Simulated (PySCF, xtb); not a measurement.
In(Cl)2(Me)(OH2) (CH5Cl2InO), SMILES O.[CH3][In]([Cl])[Cl] (of its parts, which are bonded in the computed structure), neutral, multiplicity 1.

Harmonic wavenumbers (cm⁻¹) from GFN2-xTB (xtb) at its own minimum, in rising order: 7, 58, 63, 71, 86, 94, 141, 195, 270, 282, 344, 407, 450, 660, 666, 1182, 1411, 1415, 1461, 3006, 3027, 3040, 3516, 3532.

What does B3LYP-D3(BJ)/def2-SVP run with PySCF give at its own minimum? (Estimate from the structure and the level; the computed values follow.)

35, 79, 90, 99, 105, 122, 275, 326, 335, 344, 508, 602, 633, 736, 749, 1184, 1431, 1434, 1616, 3055, 3171, 3175, 3683, 3766. Paired by order, the mean absolute difference is 90 cm⁻¹ and the zero-point energies are 36.3 and 39.4 kcal/mol.
